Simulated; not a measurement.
Input:

Input:
```yaml
crystal:
  periodic: [false, false, false]
  atoms:
    - {symbol: B, position_ang: [0.03154051, 0.00000000, -0.86289106]}
    - {symbol: N, position_ang: [-0.04724772, 0.00000000, 0.41798935]}
    - {symbol: H, position_ang: [0.17303150, 0.00000000, 1.38852984]}
basis:
  gaussian:
    orbitals: def2-SVPD
total_charge: -1
magnetization: {spin_polarized: false}
correlation: {method: ccsd_t, electrons: outside_noble_gas}
```

Q: Which total energy does the run end on?

A: -79.90309 Eh (CCSD(T)/def2-SVPD). The basis has 48 functions.
